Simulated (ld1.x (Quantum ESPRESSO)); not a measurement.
# thulium: TM pseudisation with LDA (PZ), scalar-relativistic reference atom.

Input for ld1.x (Quantum ESPRESSO) 7.5:

```
&input
   title='Tm', zed=69., rel=1, dft='PZ', iswitch=3,
   config='[Xe] 4f12 5d1 6s2 6p0',
   nld=4, rlderiv=2.25, eminld=-6.0, emaxld=5.0, deld=0.02
 /
 &inputp
   pseudotype=2, tm=.true., lloc=1,
   nlcc=.true., new_core_ps=.true., rcore=0.60,
   file_pseudopw='Tm.UPF', file_wfcaegen='ae.wfc', file_wfcncgen='nc.wfc', file_beta='beta', file_chi='chi'
 /
4
5S  1  0   2.00   0.00  2.00  2.00  0.0
5D  3  2   1.00   0.00  2.05  2.05  0.0
4F  4  3  12.00   0.00  0.85  0.85  0.0
5P  2  1   6.00   0.00  1.95  1.95  0.0
 &test
   configts(1)='4f12 5s2 5p6 5d1 6s2 6p0'
 /
```

Command:

```bash
ld1.x < Tm.in > Tm.out
```

The program printed (shortened: banner, matrices, multipoles, cross overlaps and the repeated all-electron block are left out):

```
Program LD1 v.7.5
     --------------------------- All-electron run ----------------------------

     Tm
     scalar relativistic calculation

     atomic number is 69.00
     dft =PZ   lsd =0 sic =0 latt =0  beta=0.20 tr2=1.0E-14
     Exchange-correlation= PZ
                           (   1   1   0   0   0   0   0)
     mesh =1269 r(mesh) = 101.07810 a.u. xmin = -7.00 dx = 0.01250
     1 Ry =  13.60569312 eV, c = 137.03599908

     n l     nl                  e(Ry)          e(Ha)          e(eV)
     1 0     1S 1( 2.00)     -4354.4912     -2177.2456    -59245.8707
     2 0     2S 1( 2.00)      -735.1996      -367.5998    -10002.8999
     2 1     2P 1( 6.00)      -649.4339      -324.7170     -8835.9989
     3 0     3S 1( 2.00)      -165.6570       -82.8285     -2253.8785
     3 1     3P 1( 6.00)      -139.6907       -69.8453     -1900.5884
     4 0     4S 1( 2.00)       -33.0371       -16.5185      -449.4925
     4 1     4P 1( 6.00)       -24.4911       -12.2456      -333.2185
     3 2     3D 1(10.00)      -107.5737       -53.7869     -1463.6154
     5 0     5S 1( 2.00)        -4.2475        -2.1237       -57.7897
     5 1     5P 1( 6.00)        -2.2418        -1.1209       -30.5007
     4 2     4D 1(10.00)       -13.1413        -6.5706      -178.7962
     4 3     4F 1(12.00)        -0.7170        -0.3585        -9.7549
     5 2     5D 1( 1.00)        -0.1575        -0.0788        -2.1432
     6 0     6S 1( 2.00)        -0.3411        -0.1706        -4.6414
     6 1     6P 1( 0.00)        -0.1024        -0.0512        -1.3934

     final scf error:  1.5E-15 reached in  27 iterations

     Etot =  -27117.694119 Ry,  -13558.847059 Ha, -368955.024380 eV

     Ekin =   29472.269089 Ry,   14736.134545 Ha,  400990.648870 eV
     Encl =  -66638.845708 Ry,  -33319.422854 Ha, -906667.684776 eV
     Eh   =   10601.486318 Ry,    5300.743159 Ha,  144240.569494 eV
     Exc  =    -552.603818 Ry,    -276.301909 Ha,   -7518.557967 eV

     normalization and overlap integrals

     s(1S/1S) =  1.000000  <r> =   0.0200  <r2> =    0.0005  r(max) =   0.0126
     s(2S/2S) =  1.000000  <r> =   0.0849  <r2> =    0.0085  r(max) =   0.0718
     s(2P/2P) =  1.000000  <r> =   0.0754  <r2> =    0.0069  r(max) =   0.0588
     s(3S/3S) =  1.000000  <r> =   0.2212  <r2> =    0.0559  r(max) =   0.2026
     s(3P/3P) =  1.000000  <r> =   0.2205  <r2> =    0.0563  r(max) =   0.2001
     s(4S/4S) =  1.000000  <r> =   0.4977  <r2> =    0.2797  r(max) =   0.4623
     s(4P/4P) =  1.000000  <r> =   0.5281  <r2> =    0.3174  r(max) =   0.4860
     s(3D/3D) =  1.000000  <r> =   0.2000  <r2> =    0.0469  r(max) =   0.1638
     s(5S/5S) =  1.000000  <r> =   1.2128  <r2> =    1.6574  r(max) =   1.0815
     s(5P/5P) =  1.000000  <r> =   1.4391  <r2> =    2.3612  r(max) =   1.2410
     s(4D/4D) =  1.000000  <r> =   0.5702  <r2> =    0.3775  r(max) =   0.4983
     s(4F/4F) =  1.000000  <r> =   0.7579  <r2> =    0.7640  r(max) =   0.4921
     s(5D/5D) =  1.000000  <r> =   2.8463  <r2> =   10.2480  r(max) =   1.8746
     s(6S/6S) =  1.000000  <r> =   3.7016  <r2> =   15.6258  r(max) =   3.0907
     s(6P/6P) =  1.000000  <r> =   5.3582  <r2> =   33.2458  r(max) =   4.3859

     ------------------------ End of All-electron run ------------------------

     --------------------- Generating NC pseudopotential ---------------------

      Generating local pot.: lloc=1, matching radius rcloc =   1.9500

      Computing core charge for nlcc:

       r > 0.60 : true rho core
      Core charge pseudized with two Bessel functions
      Integrated core pseudo-charge :  28.04

      Wfc   5S  rcut= 1.995  Using Troullier-Martins method

      Wfc   5D  rcut= 2.046  Using Troullier-Martins method

      Wfc   4F  rcut= 0.853  Using Troullier-Martins method

     ------------------- End of pseudopotential generation -------------------

     Computing logarithmic derivative in   2.24715

       Warning: n=4, l=3 expected 0 nodes, found 1
       Setting wfc to zero for this iteration
       (This warning will only be printed once per wavefunction)

     Computing logarithmic derivative in   2.24715
     Computing the partial wave expansion
     R is outside the sphere for l=    0 j= 0.00
       no projector for channel:   1
     R is outside the sphere for l=    2 j= 0.00
     R is outside the sphere for l=    3 j= 0.00

     ---------------------- Testing the pseudopotential ----------------------

     Tm
     scalar relativistic calculation

     atomic number is 69.00   valence charge is 23.00
     dft =PZ   lsd =0 sic =0 latt =0  beta=0.20 tr2=1.0E-14
     mesh =1269 r(mesh) = 101.07810 xmin = -7.00 dx = 0.01250

     n l     nl             e AE (Ry)        e PS (Ry)    De AE-PS (Ry)
     4 3     4F   1(12.00)       -0.71697       -0.71681       -0.00016
     1 0     5S   1( 2.00)       -4.24747       -4.24746       -0.00000
     2 1     5P   1( 6.00)       -2.24176       -2.24176        0.00000
     3 2     5D   1( 1.00)       -0.15752       -0.15752       -0.00000
     2 0     6S   1( 2.00)       -0.34114       -0.33862       -0.00252
     3 1     6P   1( 0.00)       -0.10241       -0.10580        0.00339

     eps = 4.2E-15  iter = 22

     Etot =  -27117.694119 Ry,  -13558.847059 Ha, -368955.024380 eV
     Etotps =  -544.996494 Ry,    -272.498247 Ha,   -7415.055048 eV

     Ekin =     563.415850 Ry,     281.707925 Ha,    7665.663162 eV
     Encl =    -885.403175 Ry,    -442.701587 Ha,  -12046.523888 eV
     Ehrt =     414.016980 Ry,     207.008490 Ha,    5632.987971 eV
     Ecxc =    -167.569895 Ry,     -83.784947 Ha,   -2279.904566 eV
     (Ecc =    -105.881131 Ry,     -52.940566 Ha,   -1440.586183 eV)
     Epseu=    -469.456254 Ry,    -234.728127 Ha,   -6387.277727 eV

     ---------------------- End of pseudopotential test ----------------------
```

ld1.x takes every shell without a wave as core, so the model core holds the 6s electrons as well and exchange and correlation see them twice. This cancels in the reference configuration, but the file is broken for other ones, and its errors say nothing about a proper core correction.

Generation and configuration tests took about 4.4 s on one core of a shared server CPU.

Transferability test of the new file with ld1.x, input:

```
&input
   title='Tm', zed=69., rel=1, dft='PZ', iswitch=2,
   config='[Xe] 4f12 5d1 6s2 6p0'
 /
 &test
   file_pseudo='Tm.UPF', nconf=10,
   configts(1)='4f12 5s2 5p6 5d1 6s2 6p0',
   configts(2)='4f13 5s2 5p6 5d0 6s2 6p0',
   configts(3)='4f13 5s2 5p6 5d0 6s1 6p0',
   configts(4)='4f13 5s2 5p6 5d0 6s0 6p0',
   configts(5)='4f13 5s2 5p6 5d0.5 6s1.5 6p0',
   configts(6)='4f13 5s1 5p6 5d0 6s2 6p0',
   configts(7)='4f13 5s2 5p6 5d0 6s1.5 6p0',
   configts(8)='4f13 5s2 5p6 5d1 6s0 6p0',
   configts(9)='4f12 5s2 5p6 5d1 6s2 6p0', lsdts(9)=1,
   configts(10)='4f13 5s2 5p6 5d0 6s2 6p0', lsdts(10)=1
 /
```

```bash
ld1.x < Tm.test.in > Tm.test.out
```

Pseudopotential blocks of its output, shortened (energy terms left out; the distinct warnings before each block abridged to one line each):

```
     BEWARE! Errors in PS-KS equations
     Warning: n=4, l=3 expected 0 nodes, found 1
     ---------------------- Testing the pseudopotential ----------------------

     n l     nl             e AE (Ry)        e PS (Ry)    De AE-PS (Ry)
     4 3     4F   1(12.00)       -0.71697       -0.71681       -0.00016
     1 0     5S   1( 2.00)       -4.24747       -4.24746       -0.00000
     2 1     5P   1( 6.00)       -2.24176       -2.24176        0.00000
     3 2     5D   1( 1.00)       -0.15752       -0.15752       -0.00000
     2 0     6S   1( 2.00)       -0.34114       -0.33862       -0.00252
     3 1     6P   1( 0.00)       -0.10241       -0.10580        0.00339

     eps = 8.1E-15  iter = 18

     Etot =  -27117.694119 Ry,  -13558.847059 Ha, -368955.024380 eV
     Etotps =  -544.996487 Ry,    -272.498243 Ha,   -7415.054950 eV

     ---------------------- End of pseudopotential test ----------------------

          ---------------------- Testing the pseudopotential ----------------------

     n l     nl             e AE (Ry)        e PS (Ry)    De AE-PS (Ry)
     4 3     4F   1(13.00)       -0.24354       -0.23265       -0.01088  !
     1 0     5S   1( 2.00)       -3.93488       -3.92700       -0.00788  !
     2 1     5P   1( 6.00)       -1.98802       -1.99978        0.01175  !
     3 2     5D   1( 0.00)       -0.07011       -0.07718        0.00708  !
     2 0     6S   1( 2.00)       -0.29669       -0.29747        0.00077
     3 1     6P   1( 0.00)       -0.08604       -0.08970        0.00366

     eps = 5.2E-15  iter = 32

     Etot =  -27118.058820 Ry,  -13559.029410 Ha, -368959.986401 eV
     Etotps =  -545.346718 Ry,    -272.673359 Ha,   -7419.820085 eV
     dEtot_ae =      -0.364702 Ry
     dEtot_ps =      -0.350231 Ry,   Delta E=      -0.014471 Ry

     ---------------------- End of pseudopotential test ----------------------

          ---------------------- Testing the pseudopotential ----------------------

     n l     nl             e AE (Ry)        e PS (Ry)    De AE-PS (Ry)
     4 3     4F   1(13.00)       -0.73918       -0.73491       -0.00427
     1 0     5S   1( 2.00)       -4.43616       -4.43327       -0.00289
     2 1     5P   1( 6.00)       -2.48777       -2.50503        0.01726  !
     3 2     5D   1( 0.00)       -0.50325       -0.52583        0.02258  !
     2 0     6S   1( 1.00)       -0.69437       -0.71462        0.02025  !
     3 1     6P   1( 0.00)       -0.41509       -0.12453       -0.29056  !

     eps = 6.2E-15  iter = 16

     Etot =  -27117.567764 Ry,  -13558.783882 Ha, -368953.305244 eV
     Etotps =  -544.845907 Ry,    -272.422953 Ha,   -7413.006204 eV
     dEtot_ae =       0.126354 Ry
     dEtot_ps =       0.150580 Ry,   Delta E=      -0.024226 Ry

     ---------------------- End of pseudopotential test ----------------------

          BEWARE! Errors in PS-KS equations
     ---------------------- Testing the pseudopotential ----------------------

     n l     nl             e AE (Ry)        e PS (Ry)    De AE-PS (Ry)
     4 3     4F   1(13.00)       -1.31373       -1.31708        0.00335
     1 0     5S   1( 2.00)       -5.01873       -5.01936        0.00063
     2 1     5P   1( 6.00)       -3.06610       -3.08781        0.02171  !
     3 2     5D   1( 0.00)       -1.00100       -1.04988        0.04889  !
     2 0     6S   1( 0.00)       -1.10803       -1.18335        0.07532  !
     3 1     6P   1( 0.00)       -0.75108       -0.22532       -0.52575  !

     eps = 3.5E-15  iter = 16

     Etot =  -27116.662772 Ry,  -13558.331386 Ha, -368940.992193 eV
     Etotps =  -543.900381 Ry,    -271.950191 Ha,   -7400.141674 eV
     dEtot_ae =       1.031347 Ry
     dEtot_ps =       1.096106 Ry,   Delta E=      -0.064759 Ry

     ---------------------- End of pseudopotential test ----------------------

          ---------------------- Testing the pseudopotential ----------------------

     n l     nl             e AE (Ry)        e PS (Ry)    De AE-PS (Ry)
     4 3     4F   1(13.00)       -0.22233       -0.20899       -0.01333  !
     1 0     5S   1( 2.00)       -3.91075       -3.89844       -0.01231  !
     2 1     5P   1( 6.00)       -1.96579       -1.97224        0.00645  !
     3 2     5D   1( 0.50)       -0.06368       -0.06804        0.00436
     2 0     6S   1( 1.50)       -0.29329       -0.29341        0.00011
     3 1     6P   1( 0.00)       -0.08858       -0.09072        0.00214

     eps = 2.8E-15  iter = 31

     Etot =  -27117.944790 Ry,  -13558.972395 Ha, -368958.434944 eV
     Etotps =  -545.235208 Ry,    -272.617604 Ha,   -7418.302920 eV
     dEtot_ae =      -0.250672 Ry
     dEtot_ps =      -0.238721 Ry,   Delta E=      -0.011950 Ry

     ---------------------- End of pseudopotential test ----------------------

          ---------------------- Testing the pseudopotential ----------------------

     n l     nl             e AE (Ry)        e PS (Ry)    De AE-PS (Ry)
     4 3     4F   1(13.00)       -1.19358       -1.19076       -0.00283
     1 0     5S   1( 1.00)       -4.87051       -4.86328       -0.00722  !
     2 1     5P   1( 6.00)       -2.87295       -2.88703        0.01408  !
     3 2     5D   1( 0.00)       -0.71649       -0.73024        0.01375  !
     2 0     6S   1( 2.00)       -0.81261       -0.81686        0.00425
     3 1     6P   1( 0.00)       -0.48752       -0.50883        0.02131  !

     eps = 5.2E-15  iter = 19

     Etot =  -27113.672399 Ry,  -13556.836199 Ha, -368900.306098 eV
     Etotps =  -540.964408 Ry,    -270.482204 Ha,   -7360.195727 eV
     dEtot_ae =       4.021720 Ry
     dEtot_ps =       4.032079 Ry,   Delta E=      -0.010359 Ry

     ---------------------- End of pseudopotential test ----------------------

          ---------------------- Testing the pseudopotential ----------------------

     n l     nl             e AE (Ry)        e PS (Ry)    De AE-PS (Ry)
     4 3     4F   1(13.00)       -0.47976       -0.47222       -0.00754  !
     1 0     5S   1( 2.00)       -4.17369       -4.16853       -0.00517  !
     2 1     5P   1( 6.00)       -2.22635       -2.24104        0.01470  !
     3 2     5D   1( 0.00)       -0.27529       -0.28995        0.01467  !
     2 0     6S   1( 1.50)       -0.48915       -0.49820        0.00905  !
     3 1     6P   1( 0.00)       -0.24332       -0.07300       -0.17032  !

     eps = 9.9E-15  iter = 17

     Etot =  -27117.863083 Ry,  -13558.931542 Ha, -368957.323262 eV
     Etotps =  -545.148531 Ry,    -272.574265 Ha,   -7417.123619 eV
     dEtot_ae =      -0.168965 Ry
     dEtot_ps =      -0.152044 Ry,   Delta E=      -0.016920 Ry

     ---------------------- End of pseudopotential test ----------------------

          ---------------------- Testing the pseudopotential ----------------------

     n l     nl             e AE (Ry)        e PS (Ry)    De AE-PS (Ry)
     4 3     4F   1(13.00)       -0.62919       -0.63513        0.00594  !
     1 0     5S   1( 2.00)       -4.31827       -4.32098        0.00271
     2 1     5P   1( 6.00)       -2.37632       -2.39625        0.01993  !
     3 2     5D   1( 1.00)       -0.43319       -0.46321        0.03002  !
     2 0     6S   1( 0.00)       -0.64384       -0.67628        0.03244  !
     3 1     6P   1( 0.00)       -0.38058       -0.14460       -0.23599  !

     eps = 6.3E-15  iter = 18

     Etot =  -27117.366275 Ry,  -13558.683138 Ha, -368950.563843 eV
     Etotps =  -544.644070 Ry,    -272.322035 Ha,   -7410.260073 eV
     dEtot_ae =       0.327843 Ry
     dEtot_ps =       0.352417 Ry,   Delta E=      -0.024573 Ry

     ---------------------- End of pseudopotential test ----------------------

          BEWARE! Errors in PS-KS equations
     ---------------------- Testing the pseudopotential ----------------------

     n l     nl             e AE (Ry)        e PS (Ry)    De AE-PS (Ry)
     4 3     4F   1( 7.00)       -0.76597       -0.76765        0.00169
     1 0     5S   1( 1.00)       -4.27682       -4.28050        0.00368
     2 1     5P   1( 3.00)       -2.26698       -2.26808        0.00110
     3 2     5D   1( 1.00)       -0.17340       -0.17162       -0.00178
     2 0     6S   1( 1.00)       -0.35282       -0.34831       -0.00451
     3 1     6P   1( 0.00)       -0.10806       -0.11060        0.00254
     4 3     4F   2( 5.00)       -0.64889       -0.64721       -0.00167
     1 0     5S   2( 1.00)       -4.20250       -4.19849       -0.00400
     2 1     5P   2( 3.00)       -2.20223       -2.20121       -0.00102
     3 2     5D   2( 0.00)       -0.13322       -0.13564        0.00242
     2 0     6S   2( 1.00)       -0.32374       -0.32404        0.00031
     3 1     6P   2( 0.00)       -0.09370       -0.09844        0.00474

     eps = 2.1E-15  iter = 18

     Etot =  -27117.762751 Ry,  -13558.881375 Ha, -368955.958167 eV
     Etotps =  -545.065747 Ry,    -272.532873 Ha,   -7415.997283 eV
     dEtot_ae =      -0.068632 Ry
     dEtot_ps =      -0.069260 Ry,   Delta E=       0.000628 Ry

     ---------------------- End of pseudopotential test ----------------------

          BEWARE! Errors in PS-KS equations
     ---------------------- Testing the pseudopotential ----------------------

     n l     nl             e AE (Ry)        e PS (Ry)    De AE-PS (Ry)
     4 3     4F   1( 7.00)       -0.26919       -0.25918       -0.01002  !
     1 0     5S   1( 1.00)       -3.94897       -3.94288       -0.00609  !
     2 1     5P   1( 3.00)       -1.99811       -2.01045        0.01233  !
     3 2     5D   1( 0.00)       -0.07193       -0.07902        0.00709  !
     2 0     6S   1( 1.00)       -0.29759       -0.29845        0.00087
     3 1     6P   1( 0.00)       -0.08634       -0.09011        0.00377
     4 3     4F   2( 6.00)       -0.21646       -0.20475       -0.01172  !
     1 0     5S   2( 1.00)       -3.92031       -3.91059       -0.00971  !
     2 1     5P   2( 3.00)       -1.97768       -1.98894        0.01125  !
     3 2     5D   2( 0.00)       -0.06835       -0.07544        0.00709  !
     2 0     6S   2( 1.00)       -0.29583       -0.29652        0.00069
     3 1     6P   2( 0.00)       -0.08575       -0.08931        0.00356

     eps = 7.4E-15  iter = 26

     Etot =  -27118.072008 Ry,  -13559.036004 Ha, -368960.165833 eV
     Etotps =  -545.360326 Ry,    -272.680163 Ha,   -7420.005242 eV
     dEtot_ae =      -0.377890 Ry
     dEtot_ps =      -0.363840 Ry,   Delta E=      -0.014050 Ry

     ---------------------- End of pseudopotential test ----------------------
```
